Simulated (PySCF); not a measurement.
CH2F, SMILES [CH2]F (connectivity only; charge and spin as stated), charge +1, multiplicity 1. Heavy atoms are numbered as in [CH2:1][F:2]. Hydrogens are named by the atom that carries them.

The structure is a stationary point at PBE0-D3(BJ)/def2-TZVPD. The spin state was assumed, not searched. The isomer is the one that the SMILES or the coordinates give; other isomers of the formula were not compared.

Calculation: M06-2X/def2-TZVPD (PySCF).

Mulliken values depend strongly on the basis, most of all with diffuse functions as here. ESP charges are fitted to the potential on shells at 1.4 to 2.0 van der Waals radii. Atomic charges (e), one atom of each kind:

```csv
atom,meta-Löwdin,Mulliken,IAO,ESP fit
C1 (CH2),0.53,0.32,0.48,0.50
F2,0.01,0.03,-0.02,0.09
H on C1,0.23,0.33,0.27,0.20
```
